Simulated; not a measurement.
A geometry optimisation was started from the structure below. CH8Si3 (intended: SMILES C1[SiH2][SiH2][SiH2]1), every atom displaced at random, sigma 0.10 A.

```xyz
12

C      0.6668     0.4838     1.1715
Si     0.8056    -1.2194     0.1107
Si    -0.9443    -0.6771    -1.3800
Si    -0.6871     1.3805     0.1647
H      1.7855     1.0760     0.8936
H      0.4460     0.3421     2.0793
H      2.1722    -1.1344    -0.7581
H      0.4750    -2.2941     1.0399
H     -0.4486    -0.3861    -2.6361
H     -2.0306    -1.3452    -0.9503
H     -0.3404     2.3837    -0.7187
H     -1.9002     1.3901     0.9835
```
Charge 0, spin multiplicity 1.

Method: PBE0/def2-TZVP, restricted as run.

After 7 energy evaluations the energy has fallen by 242.3 kJ/mol and the intended bonds are there. Against the start: Newly counted as bonds: C1–H5 (1.30 → 1.09 Å). The end point (C2v): first-order saddle, 86i cm⁻¹. The lowest imaginary mode moves mainly H5, H6, H12, H8, H11.
Displaced along the imaginary mode, the structure relaxes by a further 4.53 kJ/mol and now the bonds are those of the previous point (now against before: another conformation, Si–C–Si–Si torsions 26° against 0°). The end point (Cs): minimum.

Final geometry:
```xyz
12

C      0.5104     0.3462     1.2049
Si     0.9865    -1.0563     0.0171
Si    -0.9926    -0.6639    -1.1897
Si    -0.5820     1.3231    -0.0022
H      1.3293     0.8899     1.6777
H     -0.1271    -0.0676     1.9940
H      2.1751    -0.6650    -0.7913
H      1.2648    -2.3739     0.6539
H     -1.0284    -0.6996    -2.6747
H     -2.1512    -1.4232    -0.6410
H      0.2523     2.2521    -0.8149
H     -1.6878     2.1055     0.6175
```

Bonds are judged by distance (1.2 times the sum of covalent radii, 1.32 for bridging hydrogen, 1.5 where pieces are held stiffly; atoms across a flat four-ring of two O, N, S or halogen bridges, and doubly bridged s-block atoms, are not joined).
